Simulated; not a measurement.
Molecular dynamics, step by step

CH$_{7}$BO$_{3}$S (SMILES CS.OB(O)O), closed shell, PBE0-D4/def2-SVP. Settings (timestep in fs, temperature in K, friction in 1/fs; T counts 39 degrees of freedom, while the starting velocities carry no drift of the centre of mass, so T starts below the set value):

```yaml
hamiltonian: {xc: pbe0, dispersion: d4}
md: {n_steps: 80, timestep: 0.5, temperature: 100, ensemble: nvt_langevin, seed: 22, friction: 0.002, initial_velocities: maxwell_boltzmann}
```

Start (the SMILES describes the start alone):

```tsv
atom	x (Å)	y (Å)	z (Å)
C1	0.0053	-0.8592	-1.9060
S2	1.4375	0.1965	-1.5829
H3	-0.9211	-0.3725	-1.6061
H4	0.1464	-1.7497	-1.2938
H5	-0.0306	-1.1520	-2.9536
H6	1.0826	1.2330	-2.3588
O7	-0.7664	1.2705	0.7112
B8	-0.4606	0.4467	1.7570
O9	-1.3968	0.3053	2.7366
O10	0.7224	-0.2492	1.8676
H11	-0.0636	1.2856	0.0501
H12	-1.0897	-0.2804	3.4313
H13	1.3343	-0.0746	1.1476
```

```json
{"step": "0", "time (fs)": "0.00", "potential energy less the start (meV)": "0.0", "kinetic energy (meV)": "155.1", "T (K)": "92"}
{"step": "5", "time (fs)": "2.50", "potential energy less the start (meV)": "38.4", "kinetic energy (meV)": "114.9", "T (K)": "68"}
{"step": "10", "time (fs)": "5.00", "potential energy less the start (meV)": "61.0", "kinetic energy (meV)": "97.4", "T (K)": "58"}
{"step": "15", "time (fs)": "7.50", "potential energy less the start (meV)": "90.1", "kinetic energy (meV)": "67.1", "T (K)": "40"}
{"step": "20", "time (fs)": "10.00", "potential energy less the start (meV)": "85.4", "kinetic energy (meV)": "69.6", "T (K)": "41"}
{"step": "25", "time (fs)": "12.50", "potential energy less the start (meV)": "63.8", "kinetic energy (meV)": "93.4", "T (K)": "56"}
{"step": "30", "time (fs)": "15.00", "potential energy less the start (meV)": "63.2", "kinetic energy (meV)": "92.5", "T (K)": "55"}
{"step": "35", "time (fs)": "17.50", "potential energy less the start (meV)": "42.9", "kinetic energy (meV)": "106.7", "T (K)": "64"}
{"step": "40", "time (fs)": "20.00", "potential energy less the start (meV)": "37.3", "kinetic energy (meV)": "112.3", "T (K)": "67"}
{"step": "45", "time (fs)": "22.50", "potential energy less the start (meV)": "45.9", "kinetic energy (meV)": "107.7", "T (K)": "64"}
{"step": "50", "time (fs)": "25.00", "potential energy less the start (meV)": "60.5", "kinetic energy (meV)": "95.1", "T (K)": "57"}
{"step": "55", "time (fs)": "27.50", "potential energy less the start (meV)": "87.8", "kinetic energy (meV)": "74.9", "T (K)": "45"}
{"step": "60", "time (fs)": "30.00", "potential energy less the start (meV)": "67.9", "kinetic energy (meV)": "95.2", "T (K)": "57"}
{"step": "65", "time (fs)": "32.50", "potential energy less the start (meV)": "59.9", "kinetic energy (meV)": "97.7", "T (K)": "58"}
{"step": "70", "time (fs)": "35.00", "potential energy less the start (meV)": "58.1", "kinetic energy (meV)": "100.5", "T (K)": "60"}
{"step": "75", "time (fs)": "37.50", "potential energy less the start (meV)": "65.0", "kinetic energy (meV)": "95.2", "T (K)": "57"}
{"step": "80", "time (fs)": "40.00", "potential energy less the start (meV)": "80.6", "kinetic energy (meV)": "79.8", "T (K)": "48"}
```

Step 5, positions (Å) and forces (eV/Å):

```tsv
atom	x	y	z	Fx	Fy	Fz
C1	0.006	-0.841	-1.904	-0.041	-0.417	-0.895
S2	1.437	0.189	-1.584	0.475	-0.173	0.492
H3	-0.932	-0.359	-1.615	-0.131	0.056	0.037
H4	0.153	-1.735	-1.303	-0.046	-0.290	0.374
H5	-0.008	-1.187	-2.964	-0.127	0.322	0.458
H6	1.082	1.229	-2.328	-0.141	0.536	-0.374
O7	-0.768	1.272	0.704	-0.219	-0.246	0.540
B8	-0.457	0.447	1.753	-0.284	-0.183	0.484
O9	-1.400	0.307	2.743	0.150	0.362	-0.670
O10	0.727	-0.254	1.868	-0.627	0.167	0.248
H11	-0.053	1.301	0.068	0.375	0.015	-0.389
H12	-1.109	-0.253	3.460	0.211	-0.209	0.129
H13	1.313	-0.080	1.136	0.407	0.062	-0.433
```

Last step (80):

C1  (-0.106, -0.764, -1.908)
S2  (1.480, 0.121, -1.564)
H3  (-1.014, -0.174, -1.658)
H4  (-0.087, -1.641, -1.219)
H5  (-0.131, -1.050, -2.954)
H6  (1.122, 1.250, -2.163)
O7  (-0.759, 1.248, 0.656)
B8  (-0.469, 0.455, 1.760)
O9  (-1.363, 0.411, 2.772)
O10  (0.709, -0.252, 1.852)
H11  (-0.065, 1.150, -0.013)
H12  (-1.094, -0.184, 3.489)
H13  (1.264, -0.093, 1.065)
(Å)

The run took 3.5 min on 2 CPU threads of an AMD EPYC 7R13 (shared host), with 0.75 GiB of host memory at its peak.
